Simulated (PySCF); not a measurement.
# Dipole moment and polarisability of `C#C/C=C(\[SiH2]F)SC`

Species: C5H7FSSi.
Structure used (GFN2-xTB), in Å, numbered top down from 1:
```xyz
15
C5H7FSSi angstrom
C      3.5177   -0.5778    0.7594
C      2.3888   -0.2252    0.9797
C      1.1029    0.2247    1.3115
C      0.0144    0.0905    0.5288
Si     0.0493   -0.8003   -1.1359
F     -0.4482    0.2279   -2.2788
S     -1.5048    0.6623    1.2343
C     -2.6069    0.8697   -0.1944
H      4.4960   -0.8919    0.5484
H      1.0189    0.7092    2.2782
H     -0.9337   -1.8760   -1.1705
H      1.3973   -1.1637   -1.5187
H     -3.5177    1.3110    0.1993
H     -2.1511    1.5395   -0.9156
H     -2.8272   -0.0920   -0.6476
```

Level: B3LYP/def2-SVPD (PySCF), static field, nuclei fixed, core orbitals frozen in the response. The polarisability tensor in these axes (au):

```
x   167.62 -19.14   8.57
y   -19.14  80.28   7.65
z     8.57   7.65  93.29
```

Problem. What are the eigenvalues, a third of the trace, and Δα (Δα² = ½Σ(αi − αj)² over the three pairs)?

Solution. Principal values 72.14, 96.83 and 172.23 au; mean 113.73 au = 16.85 Å³ = 18.75 × 10⁻⁴⁰ C²·m²/J; Δα = 90.31 au (79 % of the mean).

Problem. What is the dipole moment, and where does it point?

Solution. (-0.34, -0.67, 0.01) D, 0.76 D in size, pointing from the negative to the positive side. Measured along this direction, the outermost atoms are H9 at the negative end and H11 at the positive end.

Problem. What depolarisation ratio follows for Rayleigh scattering of linearly polarised light, taking the static tensor?

Solution. ρ = 3Δα²/(45ᾱ² + 4Δα²) = 24469.2/(582069 + 32625.6) = 0.0398.

Problem. Find the Langevin capture rate constant for H3O+ (19.018 u) meeting this molecule (146.002 u), k = 2.342 × 10⁻⁹ cm³/s × √(α in Å³ / reduced mass in u).

Solution. The reduced mass is 16.83 u, so k = 2.34 × 10⁻⁹ cm³/s. The formula leaves out the permanent dipole, which adds to the capture rate.

Problem. Give the eigenvalues of the traceless quadrupole moment Θ = ½Σq(3rr − r²1), origin at the centre of nuclear charge.

Solution. -10.32, -1.91, 12.23 D·Å. The values depend on the origin, since the dipole doesn't vanish. The electronic extent ⟨r²⟩ about the same centre is 1559 bohr², a root-mean-square distance of 2.40 Å for the 76 electrons.

Geometry: GFN2-xTB, one conformer, isolated molecule.

The TDDFT B3LYP/def2-SVPD run behind this (15 atoms in its input) took 1.9 min of wall time on one thread of Intel Xeon at 2.5 GHz, with a peak memory of 1 GiB. The host was shared, so the time is rough.
